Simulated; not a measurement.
A set of 12 reactions (ligand exchange), with CCSD(T)/CBS values in kJ/mol:

```tsv
reaction	ΔE
`N[SiH2][Si](N)(O)O` + `CN[Si](N)(F)F` → `CN([Si](N)(O)O)[Si](N)(F)F` + `N[SiH3]`	-84.2
`FC[S][AlH][F]` + `O[SiH3]` → `[F][AlH][O][SiH3]` + `FCS`	-36.3
`[SiH3]N[SiH2]S` + `CN[SiH2]Cl` → `CN([SiH3])[SiH2]Cl` + `N[SiH2]S`	6.5
`O=C=NB(F)F` + `O[SiH3]` → `FB(F)O[SiH3]` + `N=C=O`	-37.0
`[SiH3]BO[SiH3]` + `[OH][GaH][F]` → `[F][GaH][O][SiH3]` + `OB[SiH3]`	-22.3
`N[Si](O)([SiH3])O[SiH3]` + NH₃ → `N[Si](N)(O)[SiH3]` + `O[SiH3]`	67.5
`C[CH2][Zn][SH]` + H–F → `C[CH2][Zn][F]` + H₂S	14.3
`[BH2][GeH2][SiH2][SiH3]` + CH₃OH → `[BH2][GeH2][O]C` + `[SiH3][SiH3]`	9.3
`C=CC(=C)[SiH3]` + `C[O][Mg][OH]` → `C[O][Mg][O][SiH3]` + `C=CC=C`	-128.5
`N=[C](O)[Al]([NH2])[NH2]` + HBr → `[NH2][Al]([NH2])[Br]` + `N=CO`	-177.8
`BC1BNC1` + `CCN[SiH2]Cl` → `BN(CC)[SiH2]Cl` + `B1CCN1`	-105.6
`[OH][GaH][F]` + HBr → `[OH][GaH][Br]` + H–F	-51.9
```

Isolated molecules relaxed with PBE0-D4/def2-TZVP; ΔE leaves out vibrations. CBS: MP2 limit from def2 TZ/QZ plus the TZ coupled-cluster correction, frozen cores. This one scheme is used for every species. DFT in def2-TZVPP. B3LYP here is the variant with VWN-RPA as its local correlation; programs differ in this. For Br, Ga, Ge, Mg outer-core shells are correlated without core-valence functions, which leaves a few kJ/mol of doubt a bond. Scalar relativity is left out up to krypton. Each species was taken in one conformer, which may not be the lowest. Close contacts that the SMILES don't draw, and that count in the energies: Al···F 1.96 Å in `FC[S][AlH][F]`.

Task: Give the mean, mean absolute and largest difference (level minus CCSD(T)/CBS, kJ/mol) for: r2SCAN-D4, PBE0-D4, B3LYP-D4, ωB97M-V, PBE, r2SCAN, PBE0, B3LYP, MP2/def2-TZVPP, SCS-MP2/def2-TZVPP, CCSD(T)/def2-TZVPP, HF/def2-QZVPP, MP2/def2-QZVPP, HF/CBS(def2). (Estimate.)

Result: the program gave:
| level | mean | mean absolute | largest |
| --- | --- | --- | --- |
| r2SCAN-D4 | 1.0 | 2.6 | 6.9 |
| PBE0-D4 | 3.5 | 4.7 | 11.4 |
| B3LYP-D4 | -0.1 | 4.0 | -11.3 |
| ωB97M-V | -0.4 | 3.1 | -7.4 |
| PBE | 5.7 | 8.5 | 28.1 |
| r2SCAN | 0.9 | 3.0 | 7.5 |
| PBE0 | 3.1 | 5.1 | 18.1 |
| B3LYP | -0.7 | 7.4 | -15.0 |
| MP2/def2-TZVPP | -1.5 | 3.4 | -9.9 |
| SCS-MP2/def2-TZVPP | -3.1 | 4.8 | -14.3 |
| CCSD(T)/def2-TZVPP | -0.8 | 2.5 | 5.9 |
| HF/def2-QZVPP | -9.4 | 13.0 | -30.4 |
| MP2/def2-QZVPP | -1.1 | 2.3 | -7.5 |
| HF/CBS(def2) | -9.4 | 13.2 | -30.6 |

The largest T1 diagnostic in the set is 0.018, for `N=C=O` (customary mark 0.02).

CCSD(T)/CBS is a level of theory with its own doubt, and the functionals carry their triple-zeta basis error, so these figures describe this set and don't rank the functionals.

Wall-clock times of runs on species here (2 to 19 atoms): PBE0-D4/def2-TZVPP single point (43 runs), 0.15 to 7.5 s each on 2 to 4 threads, plus one NVIDIA H100 GPU for 5 of the runs; B97M-V/def2-TZVPP single point (35 runs), 0.45 to 16 s each on 2 to 4 threads, plus one NVIDIA H100 GPU for one of the runs; MP2/def2-QZVPP single point (31 runs), 3.1 to 39 s each on 2 to 4 threads, plus one NVIDIA H100 GPU for 5 of the runs; PBE0-D4/def2-TZVP vibrational analysis (34 runs), 1.2 s to 7.7 min each on 2 to 4 threads, plus one NVIDIA H100 GPU for one of the runs. They ran on various AMD EPYC, Arm Neoverse and Intel Xeon processors (where recorded). Some hosts and some GPUs were shared with other jobs. The program was a development build.
